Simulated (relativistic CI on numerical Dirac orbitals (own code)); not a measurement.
# Lv LX: computed level list

These numbers are calculated, not measured: Dirac-Coulomb-Breit CI, separate exchange-only KLI orbitals for each configuration, model QED (radiative potential, 1s self-energy scaled to tabulated hydrogen-like ionisation energies up to Z = 110 and extrapolated), unscaled Slater integrals (own radial code, finite nucleus).

Configurations in the expansion (outside the closed core [Ar] 3d10): 4s2 4p6 4d10 4f11, 4s2 4p6 4d9 4f12, 4s2 4p6 4d8 4f13, 4s2 4p6 4d10 4f10 5s, 4s2 4p6 4d10 4f9 5s2, 4s2 4p5 4d10 4f12, 4s2 4p6 4d10 4f10 5p, 4s2 4p6 4d9 4f10 5s2, 4s2 4p4 4d10 4f13, 4s 4p6 4d10 4f12, 4s2 4p5 4d9 4f13, 4p6 4d10 4f13, 4s 4p6 4d9 4f13, 4s 4p5 4d10 4f13, 4s 4p6 4d10 4f11 5s, 4p6 4d10 4f12 5s. Levels of other configurations are missing.

The lowest level is 4s2 4p6 4d10 4f11 4I°_15/2, with 73 % of that term; Hund's rules for 4s2 4p6 4d10 4f11 give 4I° with J = 15/2, in agreement.

| No. | Configuration | Term | J | E (cm⁻¹) | % | Landé g | Lifetime (s) |
| --- | --- | --- | --- | --- | --- | --- | --- |
| 1 | 4s2 4p6 4d10 4f11 | 4I° | 15/2 | 0 | 73 | 1.150 |  |
| 2 | 4s2 4p6 4d10 4f11 | 2G° | 9/2 | 50477 | 47 | 1.137 |  |
| 3 | 4s2 4p6 4d10 4f11 | 2H° | 11/2 | 73804 | 50 | 1.133 | 7.69e-01 |
| 4 | 4s2 4p6 4d10 4f11 | 2P° | 3/2 | 84554 | 39 | 1.156 |  |
| 5 | 4s2 4p6 4d10 4f11 | 2D° | 5/2 | 152676 | 59 | 1.147 | 2.03e-02 |
| 6 | 4s2 4p6 4d10 4f11 | 2F° | 7/2 | 190948 | 51 | 1.142 | 6.37e-02 |
| 7 | 4s2 4p6 4d10 4f11 | 4I° | 13/2 | 366535 | 91 | 1.082 | 6.54e-07 |
| 8 | 4s2 4p6 4d10 4f11 | 2H° | 9/2 | 415729 | 40 | 1.039 | 9.74e-07 |
| 9 | 4s2 4p6 4d10 4f11 | 2H° | 11/2 | 428419 | 40 | 1.117 | 2.11e-06 |
| 10 | 4s2 4p6 4d10 4f11 | 4F° | 7/2 | 433724 | 62 | 1.098 | 8.79e-07 |
| 11 | 4s2 4p6 4d10 4f11 | 2K° | 15/2 | 438433 | 50 | 1.058 | 1.59e-06 |
| 12 | 4s2 4p6 4d10 4f11 | 4S° | 3/2 | 443049 | 48 | 1.318 | 1.03e-06 |
| 13 | 4s2 4p6 4d10 4f11 | 4G° | 9/2 | 467152 | 69 | 1.150 | 8.80e-07 |
| 14 | 4s2 4p6 4d10 4f11 | 2D° | 5/2 | 473287 | 55 | 1.150 | 2.09e-06 |
| 15 | 4s2 4p6 4d10 4f11 | 2P° | 1/2 | 490158 | 76 | 0.494 | 1.66e-06 |
| 16 | 4s2 4p6 4d10 4f11 | 2I° | 13/2 | 495970 | 72 | 1.026 | 9.65e-06 |
| 17 | 4s2 4p6 4d10 4f11 | 2I° | 11/2 | 503728 | 46 | 1.029 | 2.44e-06 |
| 18 | 4s2 4p6 4d10 4f11 | 2L° | 17/2 | 511919 | 100 | 1.048 | 2.67e-05 |
| 19 | 4s2 4p6 4d10 4f11 | 4D° | 3/2 | 518333 | 43 | 0.983 | 9.38e-07 |
| 20 | 4s2 4p6 4d10 4f11 | 2F° | 5/2 | 526117 | 37 | 0.902 | 9.62e-07 |
| 21 | 4s2 4p6 4d10 4f11 | 4D° | 7/2 | 526523 | 65 | 1.284 | 1.48e-06 |
| 22 | 4s2 4p6 4d10 4f11 | 2H° | 9/2 | 574366 | 56 | 0.986 | 6.16e-06 |
| 23 | 4s2 4p6 4d10 4f11 | 2G° | 7/2 | 627513 | 76 | 0.950 | 3.82e-06 |
| 24 | 4s2 4p6 4d10 4f11 | 2F° | 5/2 | 734328 | 91 | 0.857 | 2.47e-06 |
| 25 | 4s2 4p6 4d10 4f11 | 4I° | 11/2 | 759652 | 72 | 0.994 | 3.97e-07 |
| 26 | 4s2 4p6 4d10 4f11 | 4I° | 9/2 | 794047 | 41 | 0.969 | 5.61e-07 |
| 27 | 4s2 4p6 4d10 4f11 | 4F° | 5/2 | 834443 | 51 | 1.015 | 5.15e-07 |
| 28 | 4s2 4p6 4d10 4f11 | 4F° | 3/2 | 837581 | 33 | 1.145 | 5.26e-07 |
| 29 | 4s2 4p6 4d10 4f11 | 2G° | 7/2 | 838630 | 51 | 0.959 | 7.48e-07 |
| 30 | 4s2 4p6 4d10 4f11 | 2K° | 13/2 | 840767 | 64 | 0.977 | 8.81e-07 |

Energies count from the lowest computed level; ° marks odd parity; lifetimes are radiative, by E1, M1, E2, M2 decay to levels of this space only; some are left blank where a channel outside the calculation adds to the decay or the decay crosses a small, uncertain gap.

The mean weight of the leading LS term, summed over parents, in these 30 levels is 58 %, and that of the leading jj configuration (from the same eigenvectors) 99 %, so jj coupling describes them better and the LS labels are nominal.

At this charge energies of transitions that change n are usually good to better than 1 %, and those within a shell (Δn = 0) to a few per cent.

LS names give the leading component of a level, which can be under half, so a name can repeat, a term be missing and a line seem to break the LS rules.

The calculation behind this took 3 s on one thread (processor not recorded).
